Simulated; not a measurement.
Program: an electronic-structure code.

Input:

```yaml
crystal:
  periodic: [false, false, false]
  atoms:
    - { symbol: B, position_ang: [-1.041619, 0.913153, 1.358105] }
    - { symbol: "N", position_ang: [-0.253579, -0.186032, 0.92229] }
    - { symbol: C, position_ang: [1.148189, -0.129566, 0.386775] }
    - { symbol: C, position_ang: [1.106243, -0.559558, -1.090853] }
    - { symbol: Al, position_ang: [-0.847994, -0.159083, -1.320884] }
    - { symbol: H, position_ang: [-0.574521, 2.017816, 1.272124] }
    - { symbol: H, position_ang: [-2.144718, 0.68344, 1.780261] }
    - { symbol: H, position_ang: [-0.572549, -1.138985, 1.128514] }
    - { symbol: H, position_ang: [1.7965, -0.743191, 1.039811] }
    - { symbol: H, position_ang: [1.464023, 0.920784, 0.490666] }
    - { symbol: H, position_ang: [1.329275, -1.634697, -1.204854] }
    - { symbol: H, position_ang: [1.828456, 0.002744, -1.703267] }
    - { symbol: H, position_ang: [-1.339969, 1.34929, -1.597119] }
    - { symbol: H, position_ang: [-1.910737, -1.365217, -1.432768] }
basis:
  gaussian: { orbitals: "6-31G*" }
hamiltonian:
  xc: pbe
  dispersion: d4
neb:
  order_check: false
  images: 7
  f_tol: 0.05
  max_iterations: 8
  max_displacement: 0.5
  optimiser: fire
  final_atoms:
    - { symbol: B, position_ang: [-1.041619, 0.913153, 1.358105] }
    - { symbol: "N", position_ang: [-0.253579, -0.186032, 0.92229] }
    - { symbol: C, position_ang: [1.148189, -0.129566, 0.386775] }
    - { symbol: C, position_ang: [1.106243, -0.559558, -1.090853] }
    - { symbol: Al, position_ang: [-0.847994, -0.159083, -1.320884] }
    - { symbol: H, position_ang: [-0.574521, 2.017816, 1.272124] }
    - { symbol: H, position_ang: [-2.144718, 0.68344, 1.780261] }
    - { symbol: H, position_ang: [-0.572549, -1.138985, 1.128514] }
    - { symbol: H, position_ang: [1.7965, -0.743191, 1.039811] }
    - { symbol: H, position_ang: [1.464023, 0.920784, 0.490666] }
    - { symbol: H, position_ang: [1.329275, -1.634697, -1.204854] }
    - { symbol: H, position_ang: [1.828456, 0.002744, -1.703267] }
    - { symbol: H, position_ang: [-1.339969, 1.34929, -1.597119] }
    - { symbol: H, position_ang: [-1.910737, -1.365217, -1.432768] }
  initial_path: idpp
```

Command:

```bash
$ dft run input.yaml --threads 2 --pin off --max-ram 3072MiB --backend cpu --events-out ev --progress --plain --runs-dir out
```

Question: What does the program answer?

Answer: The program refused the input.

```
Error: invalid value for `neb.final_atoms`: is identical to crystal.atoms — the two endpoints must differ for a path to exist
```

Time and hardware: the PBE-D4/6-31G* path search behind this (14 atoms in its input) lasted 0.04 s of wall time on 2 threads of Intel Xeon 6975P-C (Granite Rapids). The host was shared with other jobs. The program was a development build.
